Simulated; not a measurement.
Question: The mean radii <r> (bohr) of the occupied orbitals of an atom or ion are listed with their occupations. All-electron calculation, scalar-relativistic Kohn-Sham, BLYP, spin-polarised, spherical densities, point nucleus. Program: a radial shooting solver on a logarithmic mesh with Libxc functionals.

orbital  occ.      <r>
1s down     1  0.01341
1s up       1  0.01341
2s up       1  0.05633
2s down     1  0.05633
2p up       3  0.05269
2p down     3  0.05269
3s up       1   0.1454
3s down     1   0.1454
3p up       3   0.1500
3p down     3   0.1500
3d up       5   0.1365
3d down     5   0.1365
4s up       1   0.3145
4s down     1   0.3145
4p up       3   0.3395
4p down     3   0.3395
4d up       5   0.3521
4d down     5   0.3520
4f up       7   0.3474
4f down     7   0.3474
5s up       1   0.6532
5s down     1   0.6519
5p up       3   0.7370
5p down     3   0.7351
5d up       5   0.8655
5d down     5   0.8629
6s up       1    1.445
6s down     1    1.455
6p up       3    1.792
6p down     3    1.820
5f up       5    1.443

Name the element and its charge. Open shells, if any, are filled with parallel spins first.

Answer: Z = 93, neptunium, charge +2: Np2+ in [Rn] 5f5. The 1s radius gives Z: for a bare nucleus <r> = (2 gamma + 1)/(2Z) with gamma = sqrt(1 - (Z/c)^2), 0.01327 bohr for Z = 93, and screening makes it slightly larger (0.01341 here). The occupations add up to 91, and the charge is Z minus that.

Time and hardware: the calculation behind this needed 0.25 s of wall time on one thread (processor not recorded).
